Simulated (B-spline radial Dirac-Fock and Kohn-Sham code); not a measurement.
Level of theory: relaxed Dirac-Fock hole states (ΔSCF) with Breit and QED corrections and a finite nucleus; a B-spline atomic structure program. No correlation.

Question: An atom or ion in its tabulated ground configuration has these computed binding energies (the last is its least bound level). Which is it?

```
level  binding energy (eV)
   M1               6608.8
   M2               6234.2
   N3               1913.4
   N4               1642.4
   N7               1228.0
   O1               1073.6
 O2,3                956.5
```

Answer: Np³⁰⁺: Z = 93 with 63 electrons, [Kr] 4d10 4f14 5s2 5p1.
